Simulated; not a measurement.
The structure below was handed to an optimiser as a first guess. [SnF4]+ (intended: bonds F1–Sn2, Sn2–F3, Sn2–F4, Sn2–F5), positions of F1 and Sn2 exchanged.

```xyz
5

F      0.0010    -0.0017     0.0020
Sn    -0.9781    -1.4816    -0.7315
F     -1.1137     1.5595     0.0209
F      0.5497    -0.4171     1.7899
F      1.5411     0.3409    -1.0812
```
Charge +1, spin multiplicity 2.

Question: Where does a relaxation with PBE0/def2-TZVP with def2 ECPs, unrestricted take it?

Answer: After 27 energy evaluations the energy has fallen by 35.2 kcal/mol and it ends as a complex of F3Sn + F (closest contact Sn2···F4 2.8 Å, total charge +1). Against the start: Newly counted as bonds: Sn2–F3 (3.14 → 2.18 Å), Sn2–F5 (3.13 → 2.14 Å). The end point (C1): minimum.

Final geometry:
```xyz
5

F      0.2764     0.9642     0.3490
Sn    -0.8062    -0.7739    -0.3990
F     -1.2723     1.3200    -0.7905
F      0.6881    -1.4209     1.8975
F      1.1140    -0.0894    -1.0570
```

Another start of this set ends 105.7 kcal/mol lower at this level (the intended structure, bonds F1–Sn2, Sn2–F3, Sn2–F4, Sn2–F5; C2v). <S²> is 1.77 against 0.75 for a pure state, so the energy is that of a mixture of spin states. Spin–orbit coupling is left out, which matters for heavy atoms. Which piece holds the charge and spin is not read from the run. Bonds are judged by distance (1.2 times the sum of covalent radii, 1.32 for bridging hydrogen, 1.5 where pieces are held stiffly; atoms across a flat four-ring of two O, N, S or halogen bridges, and doubly bridged s-block atoms, are not joined).
